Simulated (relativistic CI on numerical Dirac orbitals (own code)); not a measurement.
Computed by Dirac-Coulomb-Breit CI, KLI orbitals optimised for each configuration, model QED, unscaled Slater integrals (own radial code, finite nucleus).

The strongest absorption lines from the ground level of an ion, among the configurations computed and to levels below about 36200 eV (vacuum wavelength in nm, gf): 0.03445 (0.028), 0.03485 (0.024), 0.03776 (0.062), 0.03874 (0.062), 0.04766 (0.19), 0.05163 (0.27), 0.17680 (0.48), 3.8007 (0.0082).

(1) Which ion is it?
A. Mt CVII
B. At LXXXIII
C. Md XCIX
D. Md CI

Answers

(1) C. Md XCIX has 3 electrons and the ground level 2s ²S1/2; the strongest line goes to 2p ²P°3/2. The pattern of lines fixes the number of electrons, and along that sequence the line energies rise steadily with the charge (about as its square where n changes within one kind of shell, about linearly where n is kept but much faster in heavy ions where fine structure, which grows about as Z⁴, sets the gap, and irregularly where shells cross), which fixes Z. Configurations outside the model, such as inner-shell arrays, can give stronger lines. At this charge energies of transitions that change n are usually good to better than 1 %, and those within a shell (Δn = 0) to a few per cent.

Cost: the run behind this took 0.8 s (wall time) on one thread (processor not recorded).
